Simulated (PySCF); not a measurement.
# Pu⁺: excitation energy

Pu⁺ [Rn] 5f6 7s1 (8F) → Pu⁺ [Rn] 5f6 6d1 (high-spin determinant), as a difference of total energies. Calculation: PySCF 2.14, in cc-pVDZ-X2C; scalar relativity by spin-free X2C-1e. Correlated levels: valence: [Xe] 4f14 5d10 frozen; valence and next inner shell: [Kr] 4d10 4f14 frozen. The calculations carry no spin-orbit coupling.

```csv
method,excitation energy (eV)
UHF,1.533
LDA,1.828
PBE,1.689
PBE0,1.560
r2SCAN,1.512
MP2 (valence),1.852
SCS-MP2 (valence),1.773
MP2 (valence and next inner shell),1.885
SCS-MP2 (valence and next inner shell),1.816
```

Task: How much does correlation contribute at MP2 (valence and next inner shell)?

Result: 1.885 − (1.533) = 0.352 eV, measured against UHF.

A first-order spin-orbit estimate (lowest level to lowest level, LS coupling) adds -0.209 eV.

One determinant can mix LS terms or lose the atom's symmetry, so its energy needn't be that of a pure term.
